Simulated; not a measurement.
Question: These are the eigenvalues of the occupied orbitals of an atom or ion with whole-number occupations (eV). All-electron calculation, scalar-relativistic Kohn-Sham, BLYP, spin-unpolarised, spherical densities, point nucleus. Program: a radial shooting solver on a logarithmic mesh with Libxc functionals.

orbital  eigenvalue
1s        -150511.1
2s        -29341.19
2p        -23279.60
3s        -7655.699
3p        -6014.230
3d        -4830.688
4s        -2076.310
4p        -1543.662
4d        -1092.632
4f        -642.3153
5s        -497.3916
5p        -325.7947
5d        -170.0089
6s         -87.5795
6p         -48.3605
5f         -29.1467
6f          -6.0800

Which element is it, and in what charge state? The configuration may be excited.

Answer: Z = 102, nobelium, charge +2: No2+ in [Hg] 5f14 6p5 6f1. The list shows which subshells hold electrons but not how many an open one holds; the 1s level, -5531.2 hartree, gives Z - s = 105.2 by -(Z - s)^2/2, which with screening and relativity narrows Z to a few neighbours, and the depths of the outer levels then fix element, charge and occupations together.

Cost: the run behind this took 0.25 s (wall time) on one thread (processor not recorded).
